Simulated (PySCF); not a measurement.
## [C3H9Si]+: core ionisation energies

C3H9Si (charge +1).
Atom-mapped SMILES: `[CH3:1][Si+:2]([CH3:3])[CH3:4]`

Cartesian coordinates in Å at the PBE0-D3(BJ)/def2-SVP level; atoms count from 1:
```xyz
13
C3H9Si angstrom
C     -0.5232    1.7391    0.1452
Si    -0.0208   -0.0180    0.0645
C      1.7552   -0.4257    0.2285
C     -1.2642   -1.3405   -0.1467
H     -0.0345    2.2947   -0.6766
H     -0.1498    2.1950    1.0796
H     -1.6105    1.8814    0.0766
H      2.3094    0.0317   -0.6124
H      1.9503   -1.5070    0.2363
H      2.1675    0.0315    1.1454
H     -0.8504   -2.2177   -0.6676
H     -2.1741   -0.9835   -0.6522
H     -1.5636   -1.6799    0.8654
```

Level of theory: delta-SCF UKS SCAN, pcX-2 on the ionised atom, pcseg-1 elsewhere, spin-free X2C in PySCF 2.14.0. These are vertical core ionisation energies against the vacuum level, from separate self-consistent calculations with and without the core hole.

Problem. Give the core binding energies atom by atom.

Solution. 
```tsv
atom(s)	environment	level	binding energy (eV)	count
Si2	silicon bonded to 3 C	Si 1s	1853.53	1
C1/C3/C4	Si-methyl carbon	C 1s	295.71	3
```

Problem. Which effective nuclear charge Zeff reproduces each element's mean 1s value in the hydrogen-like formula E = 13.606 eV × Zeff²?

Solution. C (Z = 6): mean 295.7 eV, Zeff = 4.66, Z − Zeff = 1.34; Si (Z = 14): mean 1853.5 eV, Zeff = 11.67, Z − Zeff = 2.33. Means run over the listed sites, weighted by atom count.

Problem. Express the binding energy of Si 1s of Si2 in atomic units and per mole.

Solution. 1853.53 eV = 68.1160 Eh = 178838 kJ/mol.

Topologically equivalent atoms share the value of their first member; where this conformer doesn't relate them by symmetry, their own values could differ. Not every level is listed. The species carries charge +1, so core ionisation leaves charge +2. Isolated species at its PBE0-D3(BJ)/def2-SVP geometry, gas phase.

The PySCF run behind this (13 atoms in its input) took 31 s of wall time on one thread (processor not recorded).
